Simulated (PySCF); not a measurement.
C8H10 (charge +1 and doublet state).
SMILES with atom numbers: `[CH2+:1][CH:2][CH2:3]/[CH:4]=[CH:5]\[C:6]#[C:7][CH3:8]` (hydrogens: H9, H10 on C1; H11 on C2; H12, H13 on C3; H14 on C4; H15 on C5; H16, H17, H18 on C8)

Structure used (GFN2-xTB), in Å, numbered top down from 1:
```xyz
18
C8H10 angstrom
C     -3.1176    1.5137    0.1115
C     -2.6744    0.2573    0.0624
C     -1.2848   -0.0905   -0.3448
C     -0.7803   -1.3941    0.0973
C      0.5438   -1.7217    0.1931
C      1.5930   -0.8680   -0.0931
C      2.5630   -0.1644   -0.3281
C      3.6892    0.6542   -0.5982
H     -2.5013    2.3521   -0.1714
H     -4.1098    1.7449    0.4589
H     -3.3280   -0.5653    0.3184
H     -0.5772    0.7185   -0.1339
H     -1.3180   -0.1433   -1.4507
H     -1.5121   -2.1502    0.3508
H      0.8233   -2.7155    0.5234
H      4.0093    0.4899   -1.6320
H      3.4491    1.7114   -0.4822
H      4.5240    0.3775    0.0481
```

The hyperfine couplings belong to this conformer and change with its torsions.

Method: UKS B3LYP, pcH-1 on C H, non-relativistic, mean-field spin-orbit, GIAO in PySCF 2.14.0. Geometry: GFN2-xTB, one conformer, isolated ion. GFN2-xTB frequencies show an imaginary mode (30i cm⁻¹), so this geometry is no minimum at that level. Couplings are sensitive to structure, and on GFN2-xTB geometries they can be far from those on DFT ones, by a factor of two or more for some ions and for spin on atoms past the first row. Stability of the SCF solution: not tested.

Principal values of hyperfine tensors in MHz (contact and dipolar terms together), for some of the nuclei:

```tsv
atom	isotope	A1	A2	A3
H13	1H	192.04	194.36	203.99
H16	1H	77.21	78.98	85.01
H12	1H	44.51	49.05	52.68
H18	1H	23.87	25.02	30.36
H14	1H	-31.08	-22.22	-6.41
C4	13C	-7.08	-6.00	64.69
C7	13C	-9.01	-7.65	67.67
H17	1H	12.26	13.40	18.06
```

(1) Give the isotropic coupling of each nucleus in MHz and in mT (g = 2.0033), and the anisotropic part.

(2) What spin density at the nucleus of C4 lies behind its contact coupling (g_N = 1.40482)?

(3) C6 (13C, g_N = 1.40482) isn't in the table. Its spin density at the nucleus is -0.01424 bohr⁻³. What is its contact coupling?

(4) Name the largest traceless tensor T of the table and describe it.

(5) In a single crystal, with the field along each principal axis of the tensor of H13 in turn, what first-order splitting does this nucleus give (isotropic g, quadrupole terms neglected)?

## Answers

(1) a_iso = (A1 + A2 + A3)/3, Ti = Ai − a_iso; 1 mT corresponds to 28.038 MHz.

```
atom  a_iso (MHz)  a_iso (mT)      T1      T2     T3
 H13       196.80       7.019   -4.76   -2.44   7.20
 H16        80.40       2.867   -3.19   -1.42   4.61
 H12        48.75       1.739   -4.24    0.30   3.93
 H18        26.42       0.942   -2.54   -1.40   3.94
 H14       -19.90      -0.710  -11.18   -2.31  13.49
  C4        17.20       0.614  -24.29  -23.20  47.49
  C7        17.00       0.606  -26.02  -24.66  50.67
 H17        14.58       0.520   -2.31   -1.17   3.48
```

(2) a_FC = (2μ0/3) gₑ μB g_N μN ρ(0)/(2S·h) = 800.24 MHz × g_N × ρ(0)/(2S), with ρ in bohr⁻³. With a_FC = 17.20 MHz and 2S = 1, ρ(0) = 0.0153 bohr⁻³.

(3) By the same relation, a_FC = -16.01 MHz. Its full tensor has the principal values -28.95, -19.00, -0.09 MHz.

(4) C7: -26.0, -24.7, 50.7 MHz, nearly axial, close to the ratio −1:−1:+2.

(5) 2 lines (I = 1/2), spaced by |A_i|/(g × 13.996): 6.85, 6.93, 7.28 mT along the axes of A1, A2 and A3.

The SMILES draws the unpaired electron on C2; the largest computed Mulliken spin population is on C7 (0.30 against 0.06).

Cost: the PySCF run behind this (18 atoms in its input) needed 73 s of wall time on one thread of Arm Neoverse V2, with a peak memory of 1 GiB. The host was shared, so the time is rough.
